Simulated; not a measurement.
The numbers below are computed, except where a source is named.
Rg I, 111 electrons, occupied as [Rn] 5f14 6d10 7s1 (a chosen configuration; the ground configuration is not known). Level of theory: scalar-relativistic Kohn-Sham, r2SCAN, spin-polarised, spherical densities, finite nucleus; open shells are filled with parallel spins first (spin-orbit coupling, left out, can overturn this in heavy ions); meta-GGA in the generalised Kohn-Sham scheme; Fermi nuclear charge, rms radius 6.05 fm (estimated from 0.836 A^(1/3) + 0.57 fm) (a radial shooting solver on a logarithmic mesh with Libxc functionals).

Radial electron density D(r) = 4 pi r^2 rho(r):

```
   r/bohr * D(r) (the largest magnitude, 231, reaches the edge; | marks zero)
  0.00115 |                 *
 0.001571 |                      *
 0.002146 |                            *
 0.002932 |                                  *
 0.004005 |                                       *
 0.005471 |                                         *
 0.007475 |                                       *
  0.01021 |                                   *
  0.01395 |                                  *
  0.01906 |                                         *
  0.02604 |                                                    *
  0.03557 |                                                     *
   0.0486 |                                            *
  0.06639 |                                             *
   0.0907 |                                                      *
   0.1239 |                                           *
   0.1693 |                                     *
   0.2313 |                                         *
   0.3159 |                       *
   0.4316 |                *
   0.5897 |               *
   0.8056 |        *
    1.101 |    *
    1.503 |  *
    2.054 |*
    2.806 *
    3.834 *
    5.237 *
    7.155 *
```

D(r) has 5 maxima, at r = 0.00538, 0.0315, 0.0914, 0.217, 0.498 bohr, and minima at 0.0124, 0.0561, 0.156, 0.411 bohr, inside which lie 1.77, 10.53, 30.22, 62.72 electrons.

The calculation behind this took 0.28 s on one thread (processor not recorded).
